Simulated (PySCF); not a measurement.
Precursor series Zr N(CH3)2-Br. Gas-phase values, no solvent. One relaxed conformer stands for each flexible species; it need not be the lowest.

The numbers are results of PySCF with PBE-D3(BJ)/def2-TZVP // PBE-D3(BJ)/def2-SVP, not measurements. All candidates: neutral, multiplicity 1. 

| Property | Result |
|---|---|
| HOMO | -5.26 eV |
| LUMO | -1.20 eV |
| HOMO–LUMO gap | 4.05 eV |

Task: Identify which member has these values.
A) [Zr(Br)4]
B) [Zr(N(CH3)2)3(Br)]
C) [Zr(N(CH3)2)(Br)3]

Result: B, [Zr(N(CH3)2)3(Br)]. The others give [Zr(N(CH3)2)(Br)3]: -6.16 eV, -3.07 eV, 3.09 eV; [Zr(Br)4]: -7.66 eV, -3.63 eV, 4.03 eV
